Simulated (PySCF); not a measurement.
Work out the structure from these simulated measurements.

Formula: C6H12O.

- Polarisability: 79.7 au [wB97X-D/def2-SVPD]
- NMR, other nuclei: isotropic shieldings of nuclei other than C and H, by class: 231 (1 O) ppm [GIAO PBE0/pcSseg-1]
- Rotational structure: rotational constants A, B, C: 5.509, 1.188, 1.137 GHz [GFN2-xTB]
- Dipole: 0.98 D [wB97X-D/def2-SVPD]
- Triplet: lowest triplet excitation (Tamm–Dancoff): 4.58 eV [TDA wB97X-D/def2-SVPD]
- 1H NMR: chemical shifts (computed TMS as zero) by class: 6.66 (1 H), 4.33 (1 H), 3.61 (3 H), 1.98 (1 H), 1.06 (6 H) ppm [GIAO PBE0/pcSseg-1]
- UV, first state: lowest singlet excitation: 6.66 eV (186 nm, f = 0.054) [TDDFT wB97X-D/def2-SVPD]
- UV, strongest line: among the 8 lowest singlet transitions: S3 at 7.02 eV (177 nm, f = 0.396) [TDDFT wB97X-D/def2-SVPD]
- 13C NMR: chemical shifts (computed TMS as zero) by class: 153.7 (1 C), 113.3 (1 C), 55.7 (1 C), 34.1 (1 C), 27.3 (2 C) ppm [GIAO PBE0/pcSseg-1]

Gas-phase values; electronic properties from PySCF, density fitting. Levels stand in brackets. One conformer (not necessarily the lowest) at the GFN2-xTB geometry, without solvent, vibrations or thermal averaging. NMR classes are plain means over equivalent atoms (diastereotopic ones count apart unless rotation or inversion swaps them), as if these changed places fast.

**Question.** Propose a structure and show how it fits.

**Answer.** Numbering: `[CH3:1][O:2]/[CH:3]=[CH:4]/[CH:5]([CH3:6])[CH3:7]`. Its formula, C6H12O, gives 1 degree of unsaturation: 0 rings and 1 π bond in the structure found. 6 carbons fall into 5 classes; from least to most shielded: vinylic carbon bearing oxygen [C3] (153.7 ppm), alkene CH carbon [C4] (113.3 ppm), methoxy carbon [C1] (55.7 ppm), allylic carbon [C5] (34.1 ppm), methyl carbon [C6/C7] (27.3 ppm, 2 C). Hydrogen classes from least to most shielded: 1 H on a vinylic carbon bearing oxygen, C3 (6.66 ppm), 1 H on an alkene CH carbon, C4 (4.33 ppm), 3 H on a methoxy carbon, C1 (3.61 ppm, a mean of values up to 0.6 ppm apart in this geometry), 1 H on an allylic carbon, C5 (1.98 ppm), 6 H on 2 methyl carbons, C6/C7 (1.06 ppm). The other shieldings belong to: 231 ppm, ether oxygen [O2]. The optimised geometry has point group Cs and is an asymmetric top. Structure: (E)1-methoxy-3-methyl-1-butene (`CO/C=C/C(C)C`). Computed isomers that give other values at the same levels: `C=CCOCCC` (13C chemical shifts (computed TMS as zero) by class: 146.8 (1 C), 120.6 (1 C), 79.2 (1 C), 78.5 (1 C), 27.9 (1 C), 11.6 (1 C) ppm); `C=COCCCC` (rotational constant A: 10.715 GHz; this holds for the one conformer computed); `COC1CCCC1` (smallest rotational constant: 1.535 GHz; this holds for the one conformer computed). The assignments are read from this structure; whether some other isomer fits the data as well wasn't checked.

The values belong to the conformer `[CH3:1][O:2]/[CH:3]=[CH:4]/[CH:5]([CH3:6])[CH3:7]`: C1–O2–C3–C4 0°, C3–C4–C5–C6 -119°.

Timing: 5 timed runs behind this (inputs of 19 atoms) took 22 to 85 s of wall time each (median 46 s), on one thread (processor not recorded). For example: PBE0/pcSseg-1 NMR shielding (2 runs), 22 to 35 s each; TDDFT wB97X-D/def2-SVPD, 85 s. The times give a sense of scale, and aren't a controlled comparison.
